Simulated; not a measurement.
Results of a calculation; reference values are marked as such.
Ir XV, configuration [Kr] 4d9 4f14 5s2 5p2 (not the ground configuration). Level of theory: scalar-relativistic Kohn-Sham, LDA (Slater exchange, Perdew-Wang correlation), spin-polarised, spherical densities, finite nucleus; open shells are filled with parallel spins first (spin-orbit coupling, left out, can overturn this in heavy ions); Fermi nuclear charge, rms radius 5.4032 fm (a radial shooting solver on a logarithmic mesh with Libxc functionals).

Radial electron density D(r) = 4 pi r^2 rho(r):

| r (bohr) | D(r) (e/bohr) | spin D(r) |
|---|---|---|
| 0.002183 | 27.88 | -0.0000683 |
| 0.002501 | 33.23 | -0.0000141 |
| 0.002842 | 38.94 | 0.0000819 |
| 0.003256 | 45.73 | 0.000261 |
| 0.003731 | 53.19 | 0.000563 |
| 0.004274 | 61.23 | 0.00106 |
| 0.004858 | 69.13 | 0.00180 |
| 0.005566 | 77.60 | 0.00301 |
| 0.006377 | 85.79 | 0.00487 |
| 0.007306 | 93.21 | 0.00769 |
| 0.008303 | 99.04 | 0.0116 |
| 0.009513 | 103.5 | 0.0176 |
| 0.0109 | 105.9 | 0.0262 |
| 0.01249 | 105.9 | 0.0382 |
| 0.01431 | 103.9 | 0.0547 |
| 0.01626 | 100.6 | 0.0749 |
| 0.01863 | 96.84 | 0.102 |
| 0.02134 | 94.32 | 0.135 |
| 0.02445 | 94.65 | 0.173 |
| 0.02779 | 98.69 | 0.212 |
| 0.03184 | 107.2 | 0.252 |
| 0.03648 | 118.9 | 0.287 |
| 0.04179 | 131.2 | 0.314 |
| 0.0475 | 139.9 | 0.335 |
| 0.05441 | 143.0 | 0.363 |
| 0.06234 | 138.5 | 0.416 |
| 0.07142 | 128.0 | 0.523 |
| 0.08118 | 117.1 | 0.688 |
| 0.093 | 110.3 | 0.924 |
| 0.1066 | 112.2 | 1.16 |
| 0.1221 | 121.2 | 1.27 |
| 0.1387 | 129.8 | 1.16 |
| 0.159 | 130.8 | 0.775 |
| 0.1821 | 119.0 | 0.267 |
| 0.2086 | 98.40 | -0.0317 |
| 0.239 | 79.41 | 0.229 |
| 0.2717 | 71.18 | 1.07 |
| 0.3113 | 73.68 | 2.28 |
| 0.3566 | 80.39 | 3.19 |
| 0.4086 | 81.65 | 3.31 |
| 0.4643 | 73.78 | 2.76 |
| 0.532 | 58.32 | 2.04 |
| 0.6095 | 41.51 | 1.82 |
| 0.6983 | 27.92 | 2.26 |
| 0.7936 | 19.04 | 2.90 |
| 0.9093 | 12.59 | 3.21 |
| 1.042 | 7.849 | 2.82 |
| 1.193 | 4.288 | 1.94 |
| 1.356 | 2.033 | 1.07 |
| 1.554 | 0.7275 | 0.433 |
| 1.78 | 0.1963 | 0.129 |
| 2.04 | 0.03839 | 0.0275 |
| 2.318 | 0.005929 | 0.00456 |
| 2.656 | 0.0005472 | 0.000449 |

D(r) has 4 maxima, at r = 0.0117, 0.0536, 0.150, 0.389 bohr, and minima at 0.0226, 0.0968, 0.281 bohr, inside which lie 1.89, 11.03, 30.20 electrons.

Time and hardware: the run behind this needed 0.31 s on one thread (processor not recorded).
